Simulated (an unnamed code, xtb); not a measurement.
# Isomers of CH3BClF in order of energy

3 gas-phase structures of CH3BClF, found in a search over its isomers (lower ones may exist). Each was relaxed with GFN2-xTB; where two conformers were screened, the lower at r2SCAN-D4/def2-SVP is listed:

A. `FBCCl`, a singlet
B. `FCBCl`, a singlet
C. `CB(F)Cl`, a singlet

Which do you expect lowest at r2SCAN-D4/def2-SVP, and how would the others follow?

Calculated order at r2SCAN-D4/def2-SVP: C (0.000), A (1.994), B (2.781) eV.

Energies above the lowest of each column, in eV; the last columns are at B3LYP-D3(BJ)/6-311G** geometries and were run for some of them only (a dash: not run or not comparable):

```json
{"structure": "C", "GFN2-xTB": "0.000", "HF/STO-3G": "0.000", "r2SCAN-D4/def2-SVP": "0.000", "B3LYP-D3(BJ)/6-311G**": "0.000", "CCSD(T)/def2-TZVP": "0.000"}
{"structure": "A", "GFN2-xTB": "1.111", "HF/STO-3G": "1.674", "r2SCAN-D4/def2-SVP": "1.994", "B3LYP-D3(BJ)/6-311G**": "1.793", "CCSD(T)/def2-TZVP": "1.824"}
{"structure": "B", "GFN2-xTB": "1.600", "HF/STO-3G": "2.646", "r2SCAN-D4/def2-SVP": "2.781", "B3LYP-D3(BJ)/6-311G**": "–", "CCSD(T)/def2-TZVP": "–"}
```

Every level run on C puts it lowest or level with the lowest. Flexible structures stand in one conformer each, not always the lowest. Frequencies (B3LYP-D3(BJ)/6-311G**) were run for A, C alone.

Programs: unnamed code, xtb 6.7.1 (Pople sets with spherical d functions).

Wall time of the runs with 7 atoms in the input: unnamed code (12 runs), 0.1 to 40 s each. They ran on 2 threads of Arm Neoverse V2. The times give a sense of scale. The hosts were shared, so the times are rough. The unnamed code was a development build.
